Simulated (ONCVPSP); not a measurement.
# PBE ONCV dataset for K, scalar-relativistic all-electron reference.

K (Z = 19), optimised norm-conserving Vanderbilt (ONCV), made with ONCVPSP 4.0.1 (PBE, scalar-relativistic). Core [Ne], reference 3s2 3p6 4s1. Waves: 3s+4s: rc 2.45 bohr, ncon 4, nbas 8, qcut 5.8 1/bohr, 2 projectors; 3p: rc 2.25 bohr, ncon 4, nbas 8, qcut 7.7 1/bohr, 2 projectors, debl 1.7 Ha; d scattering state at 0.16 Ha: rc 2.00 bohr, ncon 3, nbas 6, qcut 4.3 1/bohr, 3 projectors, debl 0.8 Ha. Local part: polynomial inside 1.65 bohr (lpopt 5, dvloc0 2 Ha). Core correction: Teter function, fcfact 3.75, rcfact 1.35.

(1) Estimate the cutoffs (Ha) at which the residual kinetic energy of the hardest occupied pseudo-wave falls to 1 and 0.1 mHa per electron.

(2) What does a ghost test show?

(3) Which valence shell sets the plane-wave cutoff?

(4) Tests: 3s2 3p6 4s0; 3s2 3p6 4s0.5; 3s2 3p6 4s0 4p1; 3s1 3p6 4s1. Which has the largest error in its energy relative to the reference configuration, and how large is it?

Results:

(1) 13 Ha and 16 Ha. The cutoffs count occupied waves only; projector 3 of the d channel, the hardest unoccupied one, needs 38 Ha at the loose tolerance.

(2) No bound ghost flagged; GHOST(+) flagged for d at 78.7 eV.

(3) 3p: 13 Ha for 1 mHa per electron, against 5 Ha for 3s.

(4) 3s1 3p6 4s1, with -217 meV (all-electron minus pseudo) on +41.99 eV.

The ONCVPSP run behind this needed 13 s (wall time) on one thread (processor not recorded).
